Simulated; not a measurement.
A nudged elastic band was laid between two geometries of CH7AlO2Si (12 atoms, charge 0, multiplicity 1).

The calculation used RKS BLYP-D4/def2-SVP.

```json
{
 "movable images": "7",
 "climbing image": "yes",
 "spring": "5.0 eV/Å²",
 "optimiser": "quadratic models (default)",
 "start path": "IDPP",
 "force threshold": "0.05 eV/Å",
 "iteration limit": "60",
 "end points": "relaxed"
}
```

Initial state:

```xyz
12
Properties=species:S:1:pos:R:3
O -2.504 0.650 0.352
Al -0.988 1.366 -0.085
C 0.083 0.316 -1.352
O 0.498 0.079 0.130
Si 1.322 -1.308 0.689
H -3.093 1.049 1.012
H -0.585 2.820 0.413
H -0.294 -0.640 -1.767
H 0.977 0.667 -1.903
H 1.424 -1.163 2.174
H 0.556 -2.540 0.315
H 2.680 -1.350 0.056
```

Final state:

```xyz
12
Properties=species:S:1:pos:R:3
O -1.733 1.370 1.376
Al -0.752 1.509 -0.045
C -0.725 -0.091 -1.184
O 0.486 -0.023 -0.206
Si 1.384 -1.383 0.305
H -1.784 2.078 2.038
H -0.057 2.880 -0.442
H -1.330 -0.984 -0.931
H -0.325 -0.157 -2.214
H 0.466 -2.399 0.914
H 2.074 -1.978 -0.884
H 2.371 -0.878 1.309
```

Question: What changes between the two ends?

Answer: No bond is made or broken. The dihedral C3–O4–Si5–H10 goes from -176 to -55°. The two ends are copies of one structure, up to a mirror image or an exchange of like atoms.

Question: Give the energies along the band, and the barrier.

Answer: It converged. The highest image is number 4 of 0 to 8, 5.1 kJ/mol above the ends, which have the same energy within 2 meV. A vibrational analysis at the climbing image gives one clearly imaginary mode, 113i cm⁻¹: a first-order saddle point.

```
image  path coordinate (Å)  energy (kJ/mol)  dihedral C3–O4–Si5–H10 (°)
    0                 0.00              0.0                        -176
    1                 0.58              0.6                        -163
    2                 1.16              2.2                        -150
    3                 1.74              4.1                        -133
    4                 2.31              5.1                        -115
    5                 2.88              4.4                         -98
    6                 3.45              2.5                         -82
    7                 4.02              0.8                         -68
    8                 4.58              0.0                         -55
```

Question: What is the geometry of the highest image?

Answer: 
```xyz
12
Properties=species:S:1:pos:R:3
O -2.036 1.176 1.120
Al -0.805 1.476 -0.062
C -0.500 0.007 -1.329
O 0.494 -0.020 -0.133
Si 1.379 -1.356 0.463
H -2.227 1.807 1.833
H -0.094 2.893 -0.171
H -1.106 -0.919 -1.302
H 0.094 0.066 -2.260
H 0.920 -1.668 1.854
H 1.121 -2.509 -0.457
H 2.836 -1.009 0.477
```

Question: What are the harmonic wavenumbers there?

Answer: 113i, 28, 154, 173, 211, 277, 310, 484, 540, 571, 620, 653, 678, 691, 724, 836, 863, 916, 933, 966, 1097, 1129, 1388, 1893, 2162, 2176, 2183, 2985, 3067, 3770 cm⁻¹.

Run time: 88 s on 2 threads of Arm Neoverse V2, with other jobs on the host, peak memory 0.15 GiB.
